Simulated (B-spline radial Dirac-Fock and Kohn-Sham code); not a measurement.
Ionisation of each subshell: Bh⁶⁷⁺

System: bohrium as Bh⁶⁷⁺, [Kr] 4d4 (predicted ground configuration); nuclear rms radius 5.9733 fm (A = 270).

Input file task.json (cfg lists n, l and occupation; rrms is the nuclear radius in fm):

```json
{"items": [{
  "Z": 107,
  "q": 67,
  "cfg": [[1, 0, 2], [2, 0, 2], [2, 1, 6], [3, 0, 2], [3, 1, 6], [3, 2, 10], [4, 0, 2], [4, 1, 6], [4, 2, 4]],
  "A": 270,
  "rrms": 5.9733,
  "do": ["binding"]
}]}
```

Command: `python xray_run.py task.json out`

Model: Dirac-Fock energy differences between relaxed states, corrected for Breit and QED terms. Program: a radial B-spline solver. The model has no electron correlation. Energies are counted from the vacuum level.

All terms are in eV, carry their sign (relaxation lowers the binding energy) and add up to the binding energy; ⟨r⟩ is the mean radius of the orbital in the initial state.

| subshell | −ε (Koopmans) | relaxation | Breit | self-energy | vacuum polarisation | binding energy | ⟨r⟩ (bohr) |
| --- | --- | --- | --- | --- | --- | --- | --- |
| 1s | 174407.0 | -79.34 | -831.79 | -655.27 | 210.15 | 173050.7 | 0.011 |
| 2s | 38199.4 | -31.44 | -115.19 | -120.84 | 38.64 | 37970.6 | 0.044 |
| 2p1/2 | 37174.9 | -38.37 | -189.40 | -22.20 | 8.09 | 36933.0 | 0.035 |
| 2p3/2 | 28767.0 | -28.81 | -87.48 | -11.16 | -1.01 | 28638.5 | 0.047 |
| 3s | 13106.2 | -8.27 | -26.45 | -28.89 | 9.51 | 13052.1 | 0.114 |
| 3p1/2 | 12641.3 | -9.64 | -42.55 | -6.18 | 2.24 | 12585.2 | 0.106 |
| 3p3/2 | 10556.6 | -6.90 | -19.17 | -3.43 | -0.32 | 10526.8 | 0.127 |
| 3d3/2 | 9864.1 | -9.32 | -17.88 | 1.40 | -0.36 | 9837.9 | 0.109 |
| 3d5/2 | 9486.6 | -8.34 | -12.25 | 0.53 | -0.33 | 9466.2 | 0.115 |
| 4s | 6124.7 | -1.31 | -8.85 | -9.53 | 3.15 | 6108.1 | 0.232 |
| 4p1/2 | 5901.2 | -1.52 | -13.76 | -2.01 | 0.76 | 5884.6 | 0.227 |
| 4p3/2 | 5200.2 | -1.07 | -6.09 | -1.18 | -0.11 | 5191.7 | 0.257 |
| 4d | 4816.2 | -1.18 | -4.34 | 0.24 | -0.11 | 4810.8 | 0.252 |

For the deepest level, K (1s), the Breit terms make up -0.481 % of the binding energy, QED -0.257 % and orbital relaxation -0.046 %.

Going to the tabulated ground configuration of the next ion removes an electron from N4,5 (4d), computed at 4810.8 eV. NIST lists 4890 ± 40 eV as the ionisation energy of this species (theoretical), +79.21 eV from the computed value. Where a p, d or f shell is open in either ion the computed value averages over both j values and all terms, while the table refers to the lowest levels; that difference holds spin-orbit splitting (largest in heavy or highly charged ions), term energies where several electrons share open shells, and correlation, and it can reach 10 % or more.
